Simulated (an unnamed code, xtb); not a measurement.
Final energies of C2H10Si2 (drawn as CC[SiH2][SiH3]), multiplicity 1 in kcal/mol relative to the start "torsions set: C1-C2-Si3-Si4 = -120 deg, H5-C1-C2-Si3 = -60 deg, C2-Si3-Si4-H12 = 120 deg", each level at its own relaxed geometry (xtb for GFN2-xTB, else the unnamed code in def2-TZVP; the unnamed code runs restricted). Saddle points were followed down their imaginary modes. A star marks a level that ends at another structure (bonds, symmetry or shape) than PBE0. These are local relaxations, not a global search.

The structure taken as zero, at PBE0/def2-TZVP:

```xyz
14

C     -0.2050     0.8498    -1.6908
C     -0.5146     1.2484    -0.2510
Si     0.5098     0.3345     1.0405
Si     0.1503    -1.9827     1.0102
H      0.8459     1.0237    -1.9362
H     -0.8069     1.4217    -2.4016
H     -0.4082    -0.2094    -1.8686
H     -0.3404     2.3203    -0.1072
H     -1.5735     1.0823    -0.0263
H      1.9613     0.5889     0.8052
H      0.1804     0.8396     2.4047
H      0.5340    -2.5762    -0.3008
H     -1.2871    -2.2927     1.2498
H      0.9538    -2.6481     2.0719
```
Charge 0, spin multiplicity 1.

```
start                                                                                                                                 ends at PBE0 as  GFN2-xTB    PBE  PBE0
----------------------------------------------------------------------------------------  -----------------------------------------------------------  --------  -----  ----
torsions set: C1-C2-Si3-Si4 = 120 deg, H5-C1-C2-Si3 = -60 deg, C2-Si3-Si4-H12 = 0 deg     same bonds (C1); against the zero: mirror-image gauche form       0.0  -0.2*   0.0
torsions set: C1-C2-Si3-Si4 = -120 deg, H5-C1-C2-Si3 = -60 deg, C2-Si3-Si4-H12 = 120 deg                                              same bonds (C1)       0.0    0.0   0.0
```

* torsions set: C1-C2-Si3-Si4 = 120 deg, H5-C1-C2-Si3 = -60 deg, C2-Si3-Si4-H12 = 0 deg, PBE: same bonds (Cs); against PBE0: another conformation, C–C–Si–Si torsions 180° against 61°. The start is eclipsed, on the barrier between anti and gauche. The PBE run first stopped there, on a saddle point with two imaginary modes, and reached anti after a 0.2 Å displacement along the 99i cm⁻¹ mode, so the different ends do not show that the two functionals prefer different conformers.

torsions set: C1-C2-Si3-Si4 = 120 deg, H5-C1-C2-Si3 = -60 deg, C2-Si3-Si4-H12 = 0 deg at PBE0: On the way the run lingered on a plateau 2.59 kcal/mol above its end.
torsions set: C1-C2-Si3-Si4 = -120 deg, H5-C1-C2-Si3 = -60 deg, C2-Si3-Si4-H12 = 120 deg at PBE0: On the way the run lingered on a plateau 2.58 kcal/mol above its end.
